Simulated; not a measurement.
Reactions of C3H10GeZn, SMILES `[CH3][Zn][CH2][CH2][GeH3]`.

Calculated with an electronic-structure code (gas phase, PBE0-D4/def2-TZVP geometries, no zero-point term in ΔE). CCSD(T)/CBS is the MP2 limit (def2-TZVPP, def2-QZVPP) plus CCSD(T) − MP2 in def2-TZVPP, frozen cores. This one scheme is used for every species. Functionals use def2-TZVPP. For Br, Ge outer-core shells are correlated without core-valence functions, which leaves a few kJ/mol of doubt a bond. Scalar relativity is left out up to krypton. One conformer a species, not always the lowest.

| reaction | ωB97M-V (kJ/mol) | ωB97X-V (kJ/mol) | CCSD(T)/CBS(def2) (kJ/mol) |
| --- | --- | --- | --- |
| `[CH3][Zn][CH2][CH2][GeH3]` + `CCl` → `[CH3][Zn][CH2]Cl` + `C[CH2][GeH3]` | -10 | -11 | -9 |
| `[CH3][Zn][CH2][CH2][GeH3]` + `NC=O` → `O=C[NH][GeH3]` + `C[CH2][Zn][CH3]` | -29 | -31 | -29 |
| `[CH3][Zn][CH2][CH2][GeH3]` + `[Cl][AlH][Cl]` → `[Cl][Al]([Cl])[GeH3]` + `C[CH2][Zn][CH3]` | -47 | -48 | -46 |
| `[CH3][Zn][CH2][CH2][GeH3]` + `CC=N` → `C/C=[N]\[GeH3]` + `C[CH2][Zn][CH3]` | -5 | -7 | -3 |
| `[CH3][Zn][CH2][CH2][GeH3]` + HCl → `[CH3][Zn][CH2]Cl` + `[CH3][GeH3]` | 4 | 2 | 9 |
| `[CH3][Zn][CH2][CH2][GeH3]` + H₂ → `C[CH2][GeH3]` + `[CH3][ZnH]` | -50 | -52 | -42 |
| `[CH3][Zn][CH2][CH2][GeH3]` + acetylene → `C#[C][GeH3]` + `C[CH2][Zn][CH3]` | -31 | -33 | -29 |
| `[CH3][Zn][CH2][CH2][GeH3]` + `C#CO` → `C#C[O][Zn][CH3]` + `C[CH2][GeH3]` | -111 | -117 | -115 |
| `[CH3][Zn][CH2][CH2][GeH3]` + `OB(O)O` → `OB(O)[O][GeH3]` + `C[CH2][Zn][CH3]` | -43 | -47 | -39 |
| `[CH3][Zn][CH2][CH2][GeH3]` + HBr → `[CH3][Zn][Br]` + `C[CH2][GeH3]` | -190 | -193 | -192 |

Largest T1 diagnostic: 0.016, for `NC=O`.

Wall times of runs on species here (2 to 15 atoms): PBE0-D4/def2-TZVPP single point (23 runs), 0.05 to 11 s each on 2 to 4 threads, plus one NVIDIA H100 GPU for one of the runs; PBE0-D4/def2-TZVP vibrational analysis (20 runs), 0.15 s to 3.3 min each on 2 to 4 threads, plus one NVIDIA H100 GPU for 3 of the runs. They ran on various AMD EPYC and Arm Neoverse processors (where recorded). Some hosts and some GPUs were shared with other jobs. The program was a development build.
